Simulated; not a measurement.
Results of a calculation; reference values are marked as such.
Pd, 46 electrons, occupied as [Kr] 4d10.

Level of theory: scalar-relativistic Kohn-Sham, LDA (Slater exchange, Perdew-Wang correlation), spin-polarised, spherical densities, finite nucleus; Fermi nuclear charge, rms radius 4.5318 fm (a radial shooting solver on a logarithmic mesh with Libxc functionals).

Energy parts (eV):
part                       energy
total                 -137173.586
kinetic                142237.513
electron-nucleus      -331594.650
Hartree                 55968.563
exchange-correlation    -3785.012

Orbitals (lengths in bohr, moments of r in powers of bohr; <r^-3> diverges for s and p1/2; r(max) is where P^2 peaks):
| orbital | occ. | eigenvalue (eV) | r(max) | <r^2> | <r^-3> |
|---|---|---|---|---|---|
| 1s | 2 | -24134.65 | 0.02068 | 0.001374 | - |
| 2s | 2 | -3524.599 | 0.1169 | 0.02261 | - |
| 2p | 6 | -3162.249 | 0.09341 | 0.01779 | 3500 |
| 3s | 2 | -634.9370 | 0.3422 | 0.1652 | - |
| 3p | 6 | -515.8123 | 0.3352 | 0.1671 | 617.5 |
| 3d | 10 | -325.9468 | 0.2819 | 0.1529 | 84.11 |
| 4s | 2 | -85.4307 | 0.8500 | 1.016 | - |
| 4p | 6 | -51.3611 | 0.9086 | 1.252 | 100.1 |
| 4d | 10 | -4.3088 | 1.100 | 3.250 | 6.804 |

The highest occupied level is 4d at -4.309 eV. The electron density at the nucleus is 1.354e+05 e/bohr^3 (large components only). The density falls to 0.001 e/bohr^3 at r = 4.08 bohr. Summed over all electrons, <r^2> = 45.06 bohr^2, which gives a Langevin (diamagnetic) susceptibility term of -35.7 x 10^-6 cm^3/mol. For comparison, the ionisation energy in NIST's Atomic Spectra Database is 8.337 eV (measured). In exact Kohn-Sham theory the highest level is minus the ionisation energy, but local and semilocal functionals leave it too shallow, through self-interaction and a potential that decays too fast; potentials with the right tail come closer.

Run time: the run behind this needed 0.27 s of wall time on one thread (processor not recorded).
